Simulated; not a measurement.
Results of a calculation; reference values are marked as such.
Species: Sb. Configuration: [Kr] 4d10 5s2 5p3.

Level of theory: scalar-relativistic Kohn-Sham, MS2 meta-GGA, spin-polarised, spherical densities, finite nucleus; open shells are filled with parallel spins first (spin-orbit coupling, left out, can overturn this in heavy ions); meta-GGA in the generalised Kohn-Sham scheme; Fermi nuclear charge, rms radius 4.6802 fm (a radial shooting solver on a logarithmic mesh with Libxc functionals).

Energy parts (hartree):
total: -6481.22461
kinetic: 6778.61082
electron-nucleus: -15675.49527
Hartree: 2585.59520
exchange-correlation: -169.93535

Orbitals (lengths in bohr, moments of r in powers of bohr):
[
 {"orbital": "1s up", "occ.": "1", "eigenvalue (hartree)": "-1114.829", "<r^2>": "0.001093"},
 {"orbital": "1s down", "occ.": "1", "eigenvalue (hartree)": "-1114.827", "<r^2>": "0.001093"},
 {"orbital": "2s up", "occ.": "1", "eigenvalue (hartree)": "-169.8866", "<r^2>": "0.01770"},
 {"orbital": "2s down", "occ.": "1", "eigenvalue (hartree)": "-169.8864", "<r^2>": "0.01770"},
 {"orbital": "2p up", "occ.": "3", "eigenvalue (hartree)": "-152.3289", "<r^2>": "0.01401"},
 {"orbital": "2p down", "occ.": "3", "eigenvalue (hartree)": "-152.3273", "<r^2>": "0.01401"},
 {"orbital": "3s up", "occ.": "1", "eigenvalue (hartree)": "-33.48074", "<r^2>": "0.1242"},
 {"orbital": "3s down", "occ.": "1", "eigenvalue (hartree)": "-33.47933", "<r^2>": "0.1242"},
 {"orbital": "3p up", "occ.": "3", "eigenvalue (hartree)": "-27.71647", "<r^2>": "0.1250"},
 {"orbital": "3p down", "occ.": "3", "eigenvalue (hartree)": "-27.71443", "<r^2>": "0.1250"},
 {"orbital": "3d up", "occ.": "5", "eigenvalue (hartree)": "-18.98788", "<r^2>": "0.1107"},
 {"orbital": "3d down", "occ.": "5", "eigenvalue (hartree)": "-18.98560", "<r^2>": "0.1107"},
 {"orbital": "4s up", "occ.": "1", "eigenvalue (hartree)": "-5.56171", "<r^2>": "0.7067"},
 {"orbital": "4s down", "occ.": "1", "eigenvalue (hartree)": "-5.55890", "<r^2>": "0.7075"},
 {"orbital": "4p up", "occ.": "3", "eigenvalue (hartree)": "-3.79477", "<r^2>": "0.8276"},
 {"orbital": "4p down", "occ.": "3", "eigenvalue (hartree)": "-3.79239", "<r^2>": "0.8271"},
 {"orbital": "4d up", "occ.": "5", "eigenvalue (hartree)": "-1.23326", "<r^2>": "1.263"},
 {"orbital": "4d down", "occ.": "5", "eigenvalue (hartree)": "-1.22522", "<r^2>": "1.240"},
 {"orbital": "5s up", "occ.": "1", "eigenvalue (hartree)": "-0.50492", "<r^2>": "5.902"},
 {"orbital": "5s down", "occ.": "1", "eigenvalue (hartree)": "-0.41673", "<r^2>": "5.678"},
 {"orbital": "5p up", "occ.": "3", "eigenvalue (hartree)": "-0.21060", "<r^2>": "9.339"},
 {"orbital": "5p down", "occ.": "0", "eigenvalue (hartree)": "-0.12150", "<r^2>": "10.20"}
]

The highest occupied level is 5p up at -5.731 eV. The electron density at the nucleus is 2.151e+05 e/bohr^3 (large components only). Spin moment in Bohr magnetons: 3.

Run on one thread of a shared host, so times are rough (Arm Neoverse V2): 0.18 s of CPU time, 0.18 s wall, 12 iterations on 2437 mesh points.
